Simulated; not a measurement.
Reactions of CH₇BN₂Si (`BN[SiH]1CN1`).

Program: an electronic-structure code. Geometries: PBE0-D4/def2-TZVP. ΔE: electronic, gas phase. CCSD(T)/CBS adds triple-zeta CCSD(T) − MP2 to the extrapolated MP2 energy (def2 sets, frozen cores). This one scheme is used for every species. Each species was taken in one conformer, which may not be the lowest.

Task: Order these by ΔE at CCSD(T)/CBS, lowest first. (Best estimate.)
A. `BN[SiH]1CN1` + `OB[SiH2][AlH2]` → `BOB[SiH2][AlH2]` + `N[SiH]1CN1`
B. `BN[SiH]1CN1` + `C=CCO` → `O[SiH]1CN1` + `BNCC=C`
C. `BN[SiH]1CN1` + `FC([SiH3])S` → `BSC(F)[SiH3]` + `N[SiH]1CN1`
D. `BN[SiH]1CN1` + `CCCS` → `SC[SiH]1CN1` + `BNCC`
E. `BN[SiH]1CN1` + `COCN` → `BNCOC` + `N[SiH]1CN1`
F. `BN[SiH]1CN1` + `NC(=O)S` → `BNC(=O)S` + `N[SiH]1CN1`
G. `BN[SiH]1CN1` + `C=C=CC` → `BC(C)=C=C` + `N[SiH]1CN1`

Result: B (-0.76 eV), E (-0.08 eV), F (+0.11 eV), A (+0.25 eV), C (+0.44 eV), D (+0.81 eV), G (+1.05 eV).

Largest T1 diagnostic: 0.017, for `BOB[SiH2][AlH2]`.

Wall times of runs on species here: PBE0-D4/def2-TZVP vibrational analysis (12 runs), 53 s to 2.9 min each. They ran on 2 to 4 threads of various AMD EPYC, Arm Neoverse and Intel Xeon processors (where recorded). Some shared hosts; development build.
